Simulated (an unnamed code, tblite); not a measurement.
Removing and adding an electron: trans-Ge(py)2F4 (C₁₀H₁₀F₄GeN₂). Total charge 0; singlet. Geometry: PBE-D4/def2-SVP. The unnamed code, gas phase; energy differences of separate SCF runs; the oxidised species was run as a doublet alone; the reduced species was run as a doublet alone.

Cartesian coordinates in Å:
```
Ge -0.0078 0.0016 -0.0009
N 0.4004 0.9507 -1.7776
C 1.1894 2.0407 -1.7755
C 1.4937 2.7085 -2.9657
C 0.9607 2.2216 -4.1692
C 0.1400 1.0834 -4.1464
C -0.1220 0.4665 -2.9191
H 1.5626 2.3493 -0.7881
H 2.1404 3.5973 -2.9436
H 1.1844 2.7270 -5.1214
H -0.2956 0.6727 -5.0684
H -0.7525 -0.4275 -2.8060
N -0.4108 -0.9487 1.7763
C 0.4107 -1.9264 2.2002
C 0.1708 -2.5927 3.4060
C -0.9468 -2.2244 4.1709
C -1.7897 -1.2022 3.7079
C -1.4877 -0.5789 2.4932
H 1.2600 -2.1474 1.5374
H 0.8534 -3.3889 3.7355
H -1.1597 -2.7317 5.1245
H -2.6739 -0.8861 4.2794
H -2.0905 0.2295 2.0541
F -0.3324 1.5957 0.7782
F 0.3176 -1.5929 -0.7796
F 1.7312 0.1288 0.4638
F -1.7459 -0.1257 -0.4660
```

The xTB rows come from tblite. Single mean-field runs in def2-TZVP are fitted with def2-universal-jkfit. HOMO above LUMO, or a gap near zero within one spin, warns that the state may not be the lowest or that an electron is smeared out.

| level | −HOMO (eV) | vertical IE (eV) | −LUMO (eV) | vertical EA (eV) | HOMO–LUMO gap (eV) | IE − EA (eV) | remarks |
| --- | --- | --- | --- | --- | --- | --- | --- |
| GFN1-xTB | 11.99 | 14.13 | 8.38 | 6.30 | 3.61 | 7.83 | – |
| GFN2-xTB | 11.39 | 13.58 | 8.02 | 5.89 | 3.38 | 7.69 | – |
| PBE0-D4/def2-TZVP | 8.20 | 9.60 | 1.80 | 0.52 | 6.40 | 9.08 | HOMO above zero (-1 doublet) |

(1) Estimate the rows for PBE-D4/def2-TZVP, ωB97X-V/def2-TZVP.

Answers

(1) 
```json
{"level": "PBE-D4/def2-TZVP", "−HOMO (eV)": "6.70", "vertical IE (eV)": "9.05", "−LUMO (eV)": "2.69", "vertical EA (eV)": "0.81", "HOMO–LUMO gap (eV)": "4.01", "IE − EA (eV)": "8.25", "remarks": "HOMO above zero (-1 doublet), gap within one spin near zero (+1 doublet), gap within one spin near zero (-1 doublet)"}
{"level": "ωB97X-V/def2-TZVP", "−HOMO (eV)": "10.36", "vertical IE (eV)": "10.10", "−LUMO (eV)": "-0.32", "vertical EA (eV)": "0.00", "HOMO–LUMO gap (eV)": "10.68", "IE − EA (eV)": "10.10", "remarks": "–"}
```

   A HOMO above zero means that the electron is unbound at that level or that self-interaction error raises the level; the energy of removing that electron tells which. Raw xTB energy differences between charge states are shifted by several eV; the methods need an empirical correction for them. Sets without diffuse functions give affinities that are too small.

Wall-clock times with 27 atoms in the input: PBE-D4/def2-TZVP single point in the unnamed code (3 runs), 3.2 to 4.1 s each on one NVIDIA H100 GPU, with 2 threads; PBE0-D4/def2-TZVP single point in the unnamed code (3 runs), 2.5 to 5.5 s each on one NVIDIA H100 GPU, with 2 threads; wB97X-V/def2-TZVP single point in the unnamed code (3 runs), 7 to 11 s each on one NVIDIA H100 GPU, with 2 threads. They ran on 2 threads of AMD EPYC 7R13, plus one NVIDIA H100 GPU. Each time covers all that its run computed. The hosts and some GPUs were shared, and the unnamed code was a development build.
